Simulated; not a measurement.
The structure below was handed to an optimiser as a first guess. C4H9Si (intended: SMILES C=C[Si](C)C), every atom displaced at random, sigma 0.10 A.

```xyz
14

C      2.1959    -0.7381    -0.0630
C      1.4549     0.3521     0.1473
Si    -0.4225     0.1991    -0.6216
C     -1.2806     1.7791     0.3657
C     -0.9763    -1.4781    -0.3783
H      2.1181    -1.5809    -0.2557
H      3.3482    -0.6104     0.1125
H      1.7863     1.4392    -0.0177
H     -2.0508     2.0484    -0.1323
H     -1.7812     1.2392     1.4288
H     -0.6578     2.5623     0.4976
H     -0.8173    -1.7614     0.6799
H     -0.8066    -2.0452    -1.1996
H     -2.1102    -1.4054    -0.5636
```
Charge 0, spin multiplicity 2.

Q: Describe the outcome of relaxing it with PBE0/def2-TZVP, unrestricted.

A: After 20 energy evaluations the energy has fallen by 414.9 kJ/mol and the intended bonds are there. Against the start: Newly counted as bonds: C4–H10 (1.29 → 1.10 Å). The end point (C1): minimum.

Final geometry:
```xyz
14

C      2.2651    -0.6876    -0.0408
C      1.4695     0.3863    -0.1056
Si    -0.3229     0.3625    -0.5483
C     -1.2994     1.6419     0.4186
C     -1.0692    -1.3547    -0.4249
H      1.8866    -1.6934    -0.1992
H      3.3270    -0.6087     0.1746
H      1.9299     1.3613     0.0567
H     -2.3222     1.7216     0.0444
H     -1.3463     1.3749     1.4797
H     -0.8347     2.6271     0.3389
H     -1.0208    -1.7263     0.6043
H     -0.5449    -2.0651    -1.0674
H     -2.1176    -1.3399    -0.7310
```

At the end point <S²> = 0.76. Bonds are judged by distance (1.2 times the sum of covalent radii, 1.32 for bridging hydrogen, 1.5 where pieces are held stiffly; atoms across a flat four-ring of two O, N, S or halogen bridges, and doubly bridged s-block atoms, are not joined).
